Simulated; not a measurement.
All numbers were calculated with an electronic-structure code.

`F[SiH2]C#C[SiH2]Cl` at its PBE0-D4/def2-TZVP geometry, where that method's forces vanish. Total charge 0; spin multiplicity 1.

```
atom    x (Å)    y (Å)    z (Å)
  F1   1.6718  -2.2849   1.7936
 Si2   1.0761  -2.1709   0.3191
  C3   0.2866  -0.5394   0.1301
  C4  -0.2475   0.5393  -0.0275
 Si5  -1.0430   2.1642  -0.2399
 Cl6  -1.8121   2.2883  -2.1330
  H7   0.0642  -3.2330   0.1397
  H8   2.1883  -2.2963  -0.6460
  H9  -2.1487   2.3012   0.7308
 H10  -0.0356   3.2315  -0.0669
```

Problem. For each bond, give half the difference of the two atoms' forces along it (eV/Å; positive pushes the atoms apart) under PBE-D4, r2SCAN-D4, B3LYP-D4, ωB97M-V in def2-TZVPP. (Estimate.)

Solution. The calculation gave: 
```
   bond  length (Å)  PBE-D4  r2SCAN-D4  B3LYP-D4  ωB97M-V
 F1–Si2       1.594    0.55       0.05      0.23     0.17
 Si2–C3       1.822   -0.64      -0.27      0.02     0.34
 Si2–H7       1.478    0.04      -0.01     -0.11    -0.20
 Si2–H8       1.478    0.04      -0.01     -0.11    -0.20
  C3–C4       1.214    1.07       0.48     -0.06    -0.47
 C4–Si5       1.822   -0.60      -0.28      0.02     0.35
Si5–Cl6       2.047    0.20       0.07      0.25     0.09
 Si5–H9       1.478    0.09      -0.01     -0.11    -0.19
Si5–H10       1.478    0.09      -0.01     -0.11    -0.19
```

B3LYP here is the variant with VWN-RPA as its local correlation; programs differ in this.

Wall times of runs on this molecule (10 atoms): PBE-D4/def2-TZVPP single point, 3.7 s; PBE0-D4/def2-TZVPP single point, 5.5 s; B3LYP-D4/def2-TZVPP single point, 8 s; B97M-V/def2-TZVPP single point, 9.5 s; PBE0-D4/def2-TZVP relaxation, 31 s; PBE0-D4/def2-TZVP vibrational analysis, 4 min. They ran on 4 threads of Intel Xeon Platinum 8259CL. The hosts were shared, and the program was a development build.
